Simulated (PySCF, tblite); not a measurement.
Compound: C2H10NOPSi2.
SMILES with atom numbers: `[O:1]=[P:2]1([N:3]([SiH3:4])[SiH3:5])[CH2:6][CH2:7]1` (hydrogens: H8, H9, H10 on Si4; H11, H12, H13 on Si5; H14, H15 on C6; H16, H17 on C7)

The geometry is computed with GFN2-xTB (gas phase).

Question: List the bond lengths, angles and torsions at this level.

Answer: 
```json
{"bond": "O1=P2", "length (Å)": "1.467", "order": "double"}
{"bond": "P2–N3", "length (Å)": "1.674", "order": "single"}
{"bond": "N3–Si4, N3–Si5", "length (Å)": "1.747", "order": "single"}
{"bond": "P2–C6, P2–C7", "length (Å)": "1.799", "order": "single"}
{"bond": "C6–C7", "length (Å)": "1.578", "order": "single"}
{"bond": "Si4–H8 and 5 like bonds", "length (Å)": "1.462", "order": "single"}
{"bond": "C6–H14, C7–H16", "length (Å)": "1.080", "order": "single"}
{"bond": "C6–H15, C7–H17", "length (Å)": "1.082", "order": "single"}
```

Bonds in one row agree within 0.01 Å and their mean is given. Orders are formal, as drawn. A selection of angles:
```json
{"angle": "O1–P2–N3", "degrees": "117.9"}
{"angle": "O1–P2–C6", "degrees": "124.0"}
{"angle": "N3–P2–C6", "degrees": "111.1"}
{"angle": "C6–P2–C7", "degrees": "52.0"}
{"angle": "P2–N3–Si4", "degrees": "112.5"}
{"angle": "Si4–N3–Si5", "degrees": "125.4"}
{"angle": "N3–Si4–H8", "degrees": "103.2"}
{"angle": "N3–Si4–H9", "degrees": "105.7"}
{"angle": "N3–Si4–H10", "degrees": "112.6"}
{"angle": "H8–Si4–H9", "degrees": "112.4"}
{"angle": "H11–Si5–H12", "degrees": "112.7"}
{"angle": "P2–C6–C7", "degrees": "64.0"}
{"angle": "P2–C6–H14", "degrees": "121.5"}
{"angle": "P2–C6–H15", "degrees": "118.5"}
{"angle": "C7–C6–H14", "degrees": "114.9"}
{"angle": "C7–C6–H15", "degrees": "115.4"}
{"angle": "H14–C6–H15", "degrees": "113.3"}
{"angle": "P2–C7–H17", "degrees": "118.4"}
```

Dihedral angles: O1–P2–N3–Si4 -74° (synclinal); O1–P2–C6–C7 109° (anticlinal); O1–P2–C7–C6 -109° (anticlinal). The mirror-image conformer, all signs reversed, is as good.

P2 (phosphoryl phosphorus) has angles from 52.0° to 124.0°. The 3-membered ring P2–C6–C7 has internal angles of 52.0° to 64.0°. Si4 (SiH3 silicon) is distorted tetrahedral (angles from 103.2° to 112.6°). N3 (nitrogen bridging silicon atoms) has angles 125.4°, 112.5° and 111.9°, sum 349.7°, 0.32 Å off the plane of its three neighbours.

Point group: near Cs, missed by 0.16 Å at most; the miss may be what the optimiser left on a soft mode. Its GFN2-xTB frequencies are all real (lowest 53 cm⁻¹). The numbers are those of one conformer. 3 starts were optimised and ended at 0.00, 0.66 and 7.20 kcal/mol (GFN2-xTB); the lowest of these is shown.

Time and hardware: one of the runs behind this, the PBE0/pcSseg-1 NMR shielding run (17 atoms in its input), took 86 s (wall time) on one thread (processor not recorded).
